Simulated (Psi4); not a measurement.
H3AlCl2O, singlet, at a GFN2-xTB geometry (such geometries of metal compounds can be far from the true shape).

The Psi4 input:
```
memory 2 GB

molecule mol {
0 1
Al   -0.363208    0.149387    0.353758
H    -1.471300    0.320446    1.393396
Cl    1.540663    0.315855    1.099360
Cl   -0.892223    0.685202   -1.554489
O    -0.476237   -1.819558    0.183350
H     0.023447   -2.443020    0.721304
H    -1.044043   -2.280960   -0.443139
}

set {
  basis cc-pvdz
  reference rhf
  freeze_core true
}

energy('mp4')
print_variables()
```

Problem. Predict the MP2 correlation energy from MP4/cc-pVDZ run with Psi4 1.11.

Solution. -0.5325 Eh

Problem. What is the computed total energy (MP4/cc-pVDZ)?

Solution. -1238.2900 Eh

Problem. What is the computed nuclear repulsion energy (MP4/cc-pVDZ)?

Solution. 267.7461 Eh

Problem. Predict the number of basis functions from MP4/cc-pVDZ.

Solution. 83
